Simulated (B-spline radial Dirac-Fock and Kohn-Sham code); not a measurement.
## Scattering functions of Ac¹⁰⁺

System: actinium as Ac¹⁰⁺, [Xe] 4f14 5d10 6s1.

Input file task.json (cfg lists n, l and occupation; rrms is the nuclear radius in fm):

```json
{"items": [{
  "Z": 89,
  "q": 10,
  "cfg": [[1, 0, 2], [2, 0, 2], [2, 1, 6], [3, 0, 2], [3, 1, 6], [3, 2, 10], [4, 0, 2], [4, 1, 6], [4, 2, 10], [4, 3, 14], [5, 0, 2], [5, 1, 6], [5, 2, 10], [6, 0, 1]],
  "A": 227,
  "rrms": 5.6697,
  "do": ["scatter"],
  "s": [0.0, 0.06, 0.07, 0.09, 0.11, 0.13, 0.16, 0.2, 0.25, 0.3, 0.37, 0.45, 0.56, 0.68, 0.83, 1.02, 1.25, 1.53, 1.88, 2.3, 2.82, 3.45, 4.23],
  "pz": [0, 0.1, 0.14, 0.2, 0.29, 0.41, 0.58, 0.82, 1.2, 1.6, 2.3, 3.3, 4.7, 6.7, 9.5, 13.0, 19.0, 27.0, 39.0, 55.0, 78.0],
  "hv_scatter": [1000, 2000, 5000, 8047.8, 10000, 30000, 100000, 1000000]
}]}
```

Command: `python xray_run.py task.json out`

These are calculated numbers from a B-spline atomic structure program; the model is configuration-average Dirac-Fock orbitals. f₀ is the Fourier transform of the spherical electron density, S the Waller-Hartree incoherent function, and s = sin θ/λ.

| s (Å⁻¹) | f₀ | S |
| --- | --- | --- |
| 0 | 79.000 | 0.000 |
| 0.06 | 78.390 | 0.582 |
| 0.07 | 78.172 | 0.785 |
| 0.09 | 77.643 | 1.269 |
| 0.11 | 76.994 | 1.844 |
| 0.13 | 76.234 | 2.495 |
| 0.16 | 74.903 | 3.576 |
| 0.2 | 72.826 | 5.140 |
| 0.25 | 69.864 | 7.167 |
| 0.3 | 66.652 | 9.186 |
| 0.37 | 62.013 | 11.947 |
| 0.45 | 56.865 | 15.018 |
| 0.56 | 50.520 | 19.093 |
| 0.68 | 44.772 | 23.295 |
| 0.83 | 39.068 | 28.096 |
| 1.02 | 33.398 | 33.222 |
| 1.25 | 27.849 | 38.080 |
| 1.53 | 22.509 | 42.869 |
| 1.88 | 17.951 | 47.984 |
| 2.3 | 14.846 | 53.219 |
| 2.82 | 12.521 | 58.330 |
| 3.45 | 10.111 | 62.643 |
| 4.23 | 7.590 | 66.214 |

f₀ starts at the number of electrons, 79, and has fallen to half at s ≈ 0.82 Å⁻¹. The sum of ⟨r²⟩ over the electrons is 23.23 bohr².
